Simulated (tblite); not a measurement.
A tight-binding relaxation on `C[C@@H]1C[SiH2][C@@H]1F`.

Computed with GFN2-xTB geometry optimisation, gas phase (tblite 0.8.0). Start geometry: from a force field or distance geometry. The input is one job of a driver script: a line of settings, then coordinates in Å.

Command:
```bash
OMP_NUM_THREADS=1 python probes_run.py task.json out
```

Input:
```
{"job": {"kind": "relax", "xc": "GFN2-xTB", "basis": "xTB"}, "charge": 0, "multiplicity": 1}
C     -1.520500     0.277600    -0.639400
C     -0.614700     0.115800     0.535200
C      0.623300     0.979300     0.570600
Si     1.633600    -0.211900    -0.412700
C      0.217200    -1.144600     0.352800
F     -0.338100    -2.071900    -0.501800
H     -1.934400     1.310300    -0.721800
H     -0.987200    -0.024800    -1.557400
H     -2.375900    -0.408200    -0.487900
H     -1.211500     0.104800     1.479900
H      1.000200     1.111800     1.605300
H      0.473500     1.970300     0.109300
H      1.563500     0.051600    -1.823800
H      2.964200    -0.530200     0.112600
H      0.502600    -1.521900     1.357300
```

Estimate the output.

```
step      E/eV     max force
  0    -532.50345    2.962
  1    -532.69199    1.079
  2    -532.76412    0.874
  3    -532.89653    0.636
  4    -532.92859    0.389
  5    -532.94567    0.255
  6    -532.95657    0.250
  7    -532.96531    0.231
  8    -532.97047    0.155
  9    -532.97397    0.177
... (59 lines left out)
 69    -533.02441    0.015
 70    -533.02443    0.012
 71    -533.02445    0.010
 72    -533.02447    0.011
 73    -533.02449    0.014
 74    -533.02452    0.016
 75    -533.02455    0.015
 76    -533.02457    0.013
 77    -533.02459    0.010
 78    -533.02460    0.009
```

«max force» is the largest atomic force in eV/Å.

From which step on does the largest force stay under 0.1 eV/Å, and how much energy is left to gain from there?

From step 38 (0.078 eV/Å), 3.5 meV above the end.

Main results: energy lowered by 12.0 kcal/mol over 78 steps; largest atomic force 0.009 eV/Å at the end.

Where do the atoms end?

0.220 Å rms from the input after alignment:
```
atom  x, y, z in Å
C1    -1.5877    0.3211   -0.5597
C2    -0.5713    0.0762    0.5434
C3     0.6073    1.0751    0.4696
Si4    1.7418   -0.2272   -0.3512
C5     0.2289   -1.2262    0.3092
F6    -0.3933   -2.1347   -0.5284
H7    -2.0764    1.2827   -0.4153
H8    -1.0959    0.3192   -1.5304
H9    -2.3468   -0.4583   -0.5600
H10   -1.0812    0.0867    1.5108
H11    0.9380    1.3802    1.4612
H12    0.3659    1.9793   -0.0839
H13    1.8332   -0.1711   -1.8064
H14    3.0270   -0.5248    0.2763
H15    0.4062   -1.7702    1.2427
```

Hardware: one thread, Arm Neoverse V1 (aarch64), shared host with 32 logical CPUs at a one-minute load of 9.6. Cost: 0.41 s wall.
Labels such as C1 count atoms from 1, the log's own numbers from 0.
